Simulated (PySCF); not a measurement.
C₄H₄Cl₂, SMILES C(=C/C(Cl)=C)/Cl. Atoms are numbered in the order given.

```xyz
10

C     -2.4473    -0.8481    -0.4467
C     -1.2074    -0.4015    -0.2079
Cl    -1.0033     1.1155     0.6120
C     -0.0198    -1.1640    -0.6216
C      1.2947    -0.9378    -0.5099
Cl     2.0900     0.4117     0.2022
H     -3.3240    -0.2765    -0.1363
H     -2.5971    -1.8008    -0.9611
H     -0.2735    -2.1048    -1.1213
H      2.0002    -1.6725    -0.9058
```

Geometry optimised at ωB97X-D3(BJ)/def2-SVP. The structure was generated by enumeration; whether it is a known compound was not checked. Other conformers were not sampled.

Two levels are set side by side: PBE/pcSseg-1 (PySCF) and PBE0/pcSseg-1 (PySCF). GIAO shifts against HCl (³⁵Cl), TMS (¹H), TMS (¹³C) at the same level; non-relativistic, no solvent, atoms listed together averaged. Without spin–orbit terms, shifts of atoms bonded to Cl or Br come out too high at both levels. Differences are taken from unrounded values.

```json
[
 {"quantity": "δ(¹³C) of C1 (ppm)", "PBE": "125.6"},
 {"quantity": "δ(¹³C) of C2 (ppm)", "PBE": "151.1"},
 {"quantity": "δ(³⁵Cl) of Cl3 (ppm)", "PBE": "267.4"},
 {"quantity": "δ(¹³C) of C4 (ppm)", "PBE": "133.7"},
 {"quantity": "δ(¹³C) of C5 (ppm)", "PBE": "134.7"},
 {"quantity": "δ(³⁵Cl) of Cl6 (ppm)", "PBE": "251.8"},
 {"quantity": "δ(¹H) of H7, H8 (ppm)", "PBE": "5.73"},
 {"quantity": "δ(¹H) of H9 (ppm)", "PBE": "6.36"},
 {"quantity": "δ(¹H) of H10 (ppm)", "PBE": "6.31"}
]
```

**Question.** These are the PBE values. What does PBE0 give? (The exact figures need the calculation; the answer reports its results.)

**Answer.** 
| quantity | PBE0 | PBE minus PBE0 |
|---|---|---|
| δ(¹³C) of C1 (ppm) | 129.4 | -3.8 |
| δ(¹³C) of C2 (ppm) | 151.4 | -0.2 |
| δ(³⁵Cl) of Cl3 (ppm) | 241.0 | 26.4 |
| δ(¹³C) of C4 (ppm) | 135.1 | -1.4 |
| δ(¹³C) of C5 (ppm) | 136.0 | -1.3 |
| δ(³⁵Cl) of Cl6 (ppm) | 219.7 | 32.1 |
| δ(¹H) of H7, H8 (ppm) | 5.87 | -0.14 |
| δ(¹H) of H9 (ppm) | 6.38 | -0.02 |
| δ(¹H) of H10 (ppm) | 6.32 | -0.02 |

Rough cost on one machine, each run with all the roots and properties that it gave: PBE0 against PBE within a factor of 2.
